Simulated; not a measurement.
Values are calculated unless marked as measured or tabulated.
Polarisability of the francium ion Fr7+, [Hg], at imaginary frequency. Code: a radial shooting solver on a logarithmic mesh with Libxc functionals. Model: scalar-relativistic Kohn-Sham, LDA (Slater exchange, VWN5 correlation), spin-polarised, spherical densities, finite nucleus; Fermi nuclear charge, rms radius 5.6951 fm. Response by self-consistent Sternheimer equations with the Hartree and adiabatic LDA kernel, the relativistic mass of each level held fixed and spin-orbit coupling left out.

| w (hartree) | alpha1(iw) (bohr^3) | alpha2(iw) (bohr^5) |
|---|---|---|
| 0.00266 | 3.741 | 5.534 |
| 0.0143 | 3.740 | 5.533 |
| 0.0360 | 3.737 | 5.531 |
| 0.0697 | 3.726 | 5.526 |
| 0.118 | 3.698 | 5.512 |
| 0.186 | 3.638 | 5.480 |
| 0.280 | 3.519 | 5.414 |
| 0.413 | 3.303 | 5.281 |
| 0.605 | 2.955 | 5.025 |
| 0.892 | 2.474 | 4.554 |
| 1.35 | 1.918 | 3.775 |
| 2.12 | 1.352 | 2.707 |
| 3.59 | 0.8043 | 1.582 |
| 6.94 | 0.3441 | 0.6694 |
| 17.5 | 0.08837 | 0.1464 |

Static values: alpha1 = 3.741 bohr^3 (0.5543 angstrom^3; uncoupled 6.672), alpha2 = 5.534 bohr^5, alpha3 = 20.66 bohr^7. C6 = 15.77, C8 = 138.4, triple-dipole C9 = 39.37 atomic units. One-pole (London) frequency 4 C6 / (3 alpha1^2) = 1.503 hartree, against 3.790 for minus the highest occupied eigenvalue.

Cost: the calculation behind this took 2.6 s of wall time on one thread (processor not recorded).
